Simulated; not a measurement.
Consider the formal exchange of groups at the Sn–C bond: `C[CH](O)[SnH3]` + `C=C(F)S` → `[SH][SnH3]` + `C=C(F)C(C)O`.

Isolated molecules relaxed with PBE0-D4/def2-TZVP; ΔE leaves out vibrations. CBS: MP2 limit from def2 TZ/QZ plus the TZ coupled-cluster correction, frozen cores. DFT in def2-TZVPP. Elements past krypton have def2 core potentials. For Sn outer-core shells are correlated without core-valence functions, which leaves a few kJ/mol of doubt a bond. Each species was taken in one conformer, which may not be the lowest.

`C[CH](O)[SnH3]`:

Z-matrix (Å, degrees):
```
C
C 1 1.514
H 1 1.093 2 111.2
H 1 1.098 2 110.7 3 119.2
H 1 1.093 2 111.4 3 -121.0
O 2 1.419 1 112.2 3 -179.9
Sn 2 2.169 1 112.7 3 61.8
H 2 1.099 1 109.4 3 -57.1
H 6 0.963 2 108.5 1 55.5
H 7 1.708 2 108.9 1 57.7
H 7 1.705 2 110.5 1 178.8
H 7 1.713 2 109.1 1 -61.1
```

`C=C(F)S`:

Z-matrix (Å, degrees):
```
C
C 1 1.322
H 1 1.079 2 121.2
H 1 1.082 2 119.5 3 180.0
F 2 1.337 1 120.8 3 180.0
S 2 1.753 1 130.2 3 -0.0
H 6 1.341 2 95.0 1 0.0
```

`[SH][SnH3]`:

Z-matrix (Å, degrees):
```
Sn
S 1 2.406
H 1 1.706 2 109.4
H 1 1.701 2 104.7 3 119.6
H 1 1.706 2 109.5 3 -120.9
H 2 1.343 1 93.9 3 59.9
```

`C=C(F)C(C)O`:

```xyz
13

C     1.752    1.018    0.129
C     0.659    0.482    0.637
F     0.120    0.979    1.766
C    -0.134   -0.680    0.113
C    -1.595   -0.310   -0.090
O     0.443   -1.214   -1.053
H     2.196    0.587   -0.755
H     2.226    1.867    0.605
H    -0.073   -1.479    0.861
H    -1.685    0.476   -0.846
H    -2.042    0.058    0.833
H    -2.149   -1.187   -0.427
H     0.281   -0.597   -1.773
```

```
         species  ωB97M-V energy (Eh)
`C[CH](O)[SnH3]`           -370.44252
       `C=C(F)S`           -576.02293
    `[SH][SnH3]`           -614.82440
   `C=C(F)C(C)O`           -331.69170
```

Question: Work out ΔE.

Answer: ΔE = (-614.82440) + (-331.69170) − (-370.44252) − (-576.02293) = -0.05065 Eh = -133.0 kJ/mol. CCSD(T)/CBS gives -131.4 kJ/mol.

Largest T1 diagnostic among the species: 0.012.

From PBE to PBE0 (25 % exact exchange), in def2-TZVPP and without D4, ΔE moves by −10.3 kJ/mol. In def2-TZVPP, CCSD(T) changes the Hartree–Fock value by +23.5 kJ/mol (the triples alone add +3.2 kJ/mol) and MP2 changes it by +25.0 kJ/mol.

Wall-clock times of runs on species here (6 to 13 atoms): PBE0-D4/def2-TZVPP single point (4 runs), 1 to 3.7 s each on 2 to 4 threads; B97M-V/def2-TZVPP single point (2 runs), 2.5 to 7 s each on 2 threads; wB97M-V/def2-TZVPP single point (4 runs), 3.6 to 15 s each on 2 to 4 threads; PBE0-D4/def2-TZVP relaxation (4 runs), 5.5 to 44 s each on 2 to 4 threads; PBE0-D4/def2-TZVP vibrational analysis (2 runs), 25 to 66 s each on 2 threads; CCSD(T)/def2-TZVPP single point (4 runs), 7 s to 7.7 min each on 2 to 4 threads. They ran on Arm Neoverse V1 or Arm Neoverse V2 (where recorded). Some hosts were shared, and the program was a development build.
